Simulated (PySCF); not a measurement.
Calculation: B3LYP-D3(BJ)/def2-TZVP // PBE0-D4/def2-TZVP (PySCF 2.14.0). All species are isolated molecules in the gas phase. One relaxed conformer stands for a flexible species; it need not be the lowest. B3LYP has the VWN-RPA correlation part, as in Gaussian. Excitations are Tamm–Dancoff values on a coarser integration grid. The basis has no diffuse functions, so Rydberg states are missing or too high.

Reference species (SMILES): `C1C[CH+]C=CN=1` (not the most basic site) (charge +1, multiplicity 1).

```json
{
  "HOMO": "-12.98 eV",
  "brightest of the four lowest singlets (TDA)": "4.94 eV",
  "T1 excitation (TDA)": "2.28 eV",
  "LUMO": "-9.17 eV"
}
```

Changed species: `C1=CC[N+]C=C1` (not the most basic site) (proton added at C3; the reference has proton added at C2).

Q: Give the shifts of the HOMO, brightest of the four lowest singlets (TDA), T1 excitation (TDA) and LUMO.

A: the HOMO falls by 0.04 eV, to -13.02 eV; the brightest of the four lowest singlets (TDA) goes up by 0.04 eV, to 4.98 eV; the T1 excitation (TDA) decreases by 0.52 eV, to 1.76 eV; the LUMO falls by 0.25 eV, to -9.42 eV.
